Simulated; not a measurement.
Results of a calculation; reference values are marked as such.
All-electron atom: the terbium ion Tb+ in [Kr] 4d10 4f9 5p6 6s1 6p2 (not the ground configuration). Code: a radial shooting solver on a logarithmic mesh with Libxc functionals. Model: Dirac Kohn-Sham, PBE, spin-unpolarised, spherical densities, finite nucleus; open shells are shared between the two j in proportion to 2j + 1; Fermi nuclear charge, rms radius 5.06 fm.

Radial electron density D(r) = 4 pi r^2 rho(r):

r (bohr),D(r) (e/bohr)
0.002652,20.03
0.003623,30.58
0.00491,44.19
0.006707,60.66
0.009163,76.73
0.01242,87.23
0.01697,88.34
0.02299,81.83
0.03141,79.23
0.04257,92.42
0.05816,112.3
0.07945,109.6
0.1077,89.61
0.1471,93.15
0.1994,100.6
0.2724,65.43
0.3691,43.83
0.5043,52.57
0.689,37.60
0.9337,17.58
1.276,9.859
1.729,4.897
2.362,1.727
3.201,1.184
4.373,0.7315
5.974,0.1846
8.096,0.01763
11.06,0.0004064

D(r) has 4 maxima, at r = 0.0149, 0.0661, 0.184, 0.508 bohr, and minima at 0.0288, 0.121, 0.363 bohr, inside which lie 2.01, 11.19, 29.46 electrons.

Time and hardware: the calculation behind this took 0.22 s of wall time on one thread of Arm Neoverse N1. The host was shared with other jobs.
